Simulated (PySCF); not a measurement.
These 5 structures share the formula C4H12BP. Computed with PBE0-D3(BJ)/def2-SVP geometry optimisation, gas phase (PySCF 2.14.0). One conformer each; no zero-point energy, no entropy. No frequencies were run at this level. Point groups hold within 0.08 Å.

Question: Order them by energy at this level, lowest first, and give relative energies in kJ/mol.
A. `[CH3:1][C:2]([CH3:3])([CH3:4])[BH:5][PH2:6]` with C2–B5–P6–H -48° and -151°
B. `[CH3:1][CH2:2][CH2:3][B:4]([CH3:5])[PH2:6]` with C1–C2–C3–B4 -176°, C2–C3–B4–C5 20°, C3–B4–P6–H -138° and -38°
C. `[CH3:1][B:2]([PH2:3])[CH:4]([CH3:5])[CH3:6]` with C1–B2–P3–H 46° and 147°, C1–B2–C4–C5 147°
D. `[CH3:1][B:2]([CH3:3])[P:4]([CH3:5])[CH3:6]` with C1–B2–P4–C5 150°
E. `[PH3+:1][BH2-:2][CH:3]1[CH2:4][CH2:5][CH2:6]1` with P1–B2–C3–C4 -70°

Answer: D (0.0), B (20.8), C (25.7), A (73.4), E (171.8).

As drawn, the highest has a four-membered ring, which the lowest lacks. Neighbours about 10 kJ/mol apart or less (CCCB(C)P and CB(P)C(C)C) can change places with a better method, another conformer or zero-point energy.

```
            SMILES      E (Eh)  E rel (kJ/mol)  dipole (D)  point group      A, B, C (MHz)
        CB(C)P(C)C  -525.28029             0.0        1.31      near Cs   3353, 2128, 1429
          CCCB(C)P  -525.27237            20.8        1.32           C1  5009, 1189, 995.7
        CB(P)C(C)C  -525.27048            25.7        1.20           C1   3030, 1976, 1492
        CC(C)(C)BP  -525.25234            73.4        0.85           C1   4299, 1542, 1515
[PH3+][BH2-]C1CCC1  -525.21485           171.8        4.03           C1   6773, 1352, 1224
```

Question: How do the relative energies change in single points at KT2/pcSseg-1 (no added dispersion term) on the same geometries?

Answer: 
| SMILES | PBE0-D3(BJ)/def2-SVP (kJ/mol) | KT2/pcSseg-1 (kJ/mol) | shift |
| --- | --- | --- | --- |
| CB(C)P(C)C | 0.0 | 0.0 | 0.0 |
| CCCB(C)P | 20.8 | 25.7 | +4.9 |
| CB(P)C(C)C | 25.7 | 28.4 | +2.7 |
| CC(C)(C)BP | 73.4 | 68.8 | -4.6 |
| [PH3+][BH2-]C1CCC1 | 171.8 | 171.0 | -0.8 |

Each column counts from its own lowest isomer. The order is unchanged; the largest shift is 4.9 kJ/mol.

Question: As an exercise, what shares would exp(−E/RT) give at 2000 K from these electronic energies alone (no entropy, no degeneracies)?

Answer: RT = 16.629 kJ/mol: CB(C)P(C)C 66.2 %, CCCB(C)P 18.9 %, CB(P)C(C)C 14.1 %, CC(C)(C)BP 0.8 %, [PH3+][BH2-]C1CCC1 under 0.1 %.

Wall times with 18 atoms in the input: KT2/pcSseg-1 NMR shielding (5 runs), 25 to 52 s each; PBE0-D3(BJ)/def2-SVP geometry optimisation (5 runs), 66 s to 2.8 min each. They ran on one thread of various Arm Neoverse processors. Each time covers all that its run computed. The hosts were shared with other jobs, which can slow a run.
